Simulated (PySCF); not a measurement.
**Exercise with solution: chemical shift, span and skew from a shielding tensor**

Al(Cl)2(OH)(NH3) (AlCl₂H₄NO), SMILES N.[Cl][Al]([OH])[Cl] (of its parts, which are bonded in the computed structure), neutral, multiplicity 1. Atoms are numbered in the order given.

```xyz
9

Al    -0.2222    -0.2169     0.0000
Cl     0.0271     0.9082    -1.7959
Cl     0.0271     0.9082     1.7959
O     -1.3360    -1.5236     0.0000
H     -2.2918    -1.4330     0.0000
N      1.4109    -1.3760     0.0000
H      1.0876    -2.3480     0.0000
H      1.9910    -1.2280     0.8294
H      1.9910    -1.2280    -0.8294
```

The structure is a stationary point at r2SCAN-D4/def2-SVP. The structure was generated by enumeration; whether it is a known compound was not checked. The values are those of a single conformer.

GIAO shieldings from PBE0/pcSseg-1 in PySCF, non-relativistic, no solvent. The symmetric part of the tensor of N6 has the principal values 218.7, 225.2, 231.6 ppm. The same nucleus in NH3 has σ = 267.4 ppm at this level (PySCF, at its B3LYP-D3(BJ)/def2-TZVP geometry). Without spin–orbit terms, shifts of atoms bonded to Cl or Br come out too high.

### Question
Work out the isotropic shielding, the ¹⁵N shift against NH3, the span and the skew.

### Answer

σ(iso) = (σ11 + σ22 + σ33)/3 = 225.2 ppm. δ = σ(ref) − σ(iso) = 267.4 − (225.2) = 42.2 ppm.
Span Ω = σ33 − σ11 = 12.9 ppm. Skew κ = 3(σ(iso) − σ22)/Ω = -0.01. Tumbling in solution averages the tensor to δ; in a static solid the shielding alone would spread this spin-1/2 line over Ω.
